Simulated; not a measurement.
The same redistribution along the group B, Al, Ga, In.

Isolated molecules relaxed with PBE0-D4/def2-TZVP; ΔE leaves out vibrations. CCSD(T)/CBS is the MP2 limit (def2-TZVPP, def2-QZVPP) plus CCSD(T) − MP2 in def2-TZVPP, frozen cores. DFT in def2-TZVPP. B3LYP here is the variant with VWN-RPA as its local correlation; programs differ in this. def2 core potentials past Kr. For Br, Ga, In outer-core shells are correlated without core-valence functions, which leaves a few kJ/mol of doubt a bond. Scalar relativity is left out up to krypton. One conformer a species, not always the lowest.

```tsv
reaction	CCSD/CBS(def2) (kJ/mol)	PBE-D4 (kJ/mol)	ωB97M-V (kJ/mol)	B3LYP-D4 (kJ/mol)
`OB(Br)Br` + `F[SiH2]C[SiH3]` → `BrBBr` + `O[SiH](F)C[SiH3]`	10	21	16	17
`[OH][Al]([Br])[Br]` + `F[SiH2]C[SiH3]` → `[Br][AlH][Br]` + `O[SiH](F)C[SiH3]`	18	18	15	19
`[OH][Ga]([Br])[Br]` + `F[SiH2]C[SiH3]` → `[Br][GaH][Br]` + `O[SiH](F)C[SiH3]`	-64	-60	-68	-64
`[OH][In]([Br])[Br]` + `F[SiH2]C[SiH3]` → `[Br][InH][Br]` + `O[SiH](F)C[SiH3]`	-96	-91	-104	-98
```

(1) Give the CCSD(T)/CBS values in the same order. (Best estimate.)

Largest T1 diagnostic: 0.012, for `[OH][In]([Br])[Br]`.

Results:

(1) The program gave: 11, 18, -62, -93 kJ/mol.

Wall-clock times of runs on species here (4 to 12 atoms): PBE-D4/def2-TZVPP single point (10 runs), 1 to 4.1 s each; PBE0-D4/def2-TZVP vibrational analysis (8 runs), 28 s to 1.9 min each. They ran on 2 to 4 threads of Arm Neoverse V1 or Arm Neoverse V2 (where recorded). Some hosts were shared with other jobs. The program was a development build.
